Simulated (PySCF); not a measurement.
Isomers of C5H11NO, from PBE0-D3(BJ)/def2-TZVP geometry optimisation, gas phase (PySCF). One conformer each, no zero-point energy, no frequencies.

Task: Which isomer lies lowest at this level?
A. `[CH3:1][C:2]([CH3:3])([CH3:4])[NH:5][CH:6]=[O:7]` with C2–N5–C6–O7 -1° (N-tert-butylformamide): A = 4130, B = 1940, C = 1854 MHz, dipole 3.81 D
B. `[CH3:1][CH2:2][CH2:3][NH:4][C:5]([CH3:6])=[O:7]` with C1–C2–C3–N4 64°, C2–C3–N4–C5 -109°, C3–N4–C5–C6 178°: A = 4663, B = 1506, C = 1444 MHz, dipole 3.72 D
C. `[CH3:1][CH2:2][CH2:3][CH2:4][C:5]([NH2:6])=[O:7]` with C1–C2–C3–C4 180°, C2–C3–C4–C5 180°, C3–C4–C5–N6 172°, C4–C5–N6–H -1° and 179°: A = 7834, B = 1066, C = 961.7 MHz, dipole 3.68 D
D. `[CH3:1][N:2]1[CH2:3][CH2:4][O:5][CH2:6][CH2:7]1` with C1–N2–C3–C4 179°, N2–C3–C4–O5 57°, C3–C4–O5–C6 -58°, C4–O5–C6–C7 58°: A = 4889, B = 2369, C = 1738 MHz, dipole 1.26 D

Result: C. That is `CCCCC(N)=O`, 3.1 kcal/mol below the next.

| SMILES | mapped SMILES | E (Eh) | relative (kcal/mol) | relative (kJ/mol) | dipole (D) |
| --- | --- | --- | --- | --- | --- |
| CCCCC(N)=O | [CH3:1][CH2:2][CH2:3][CH2:4][C:5]([NH2:6])=[O:7] | -326.91151 | 0.0 | 0.0 | 3.68 |
| CCCNC(C)=O | [CH3:1][CH2:2][CH2:3][NH:4][C:5]([CH3:6])=[O:7] | -326.90655 | 3.1 | 13.0 | 3.72 |
| CC(C)(C)NC=O | [CH3:1][C:2]([CH3:3])([CH3:4])[NH:5][CH:6]=[O:7] | -326.90198 | 6.0 | 25.0 | 3.81 |
| CN1CCOCC1 | [CH3:1][N:2]1[CH2:3][CH2:4][O:5][CH2:6][CH2:7]1 | -326.85923 | 32.8 | 137.2 | 1.26 |

As drawn, the lowest has a C=O bond, an N–H bond and a C(=O)–N unit, which the highest lacks.

Run times: 4 timed runs behind this (PBE0-D3(BJ)/def2-TZVP geometry optimisation; inputs of 18 atoms) took 14 to 21 min of wall time each, on 2 threads of Intel Xeon at 2.5 GHz. The hosts were shared with other jobs.
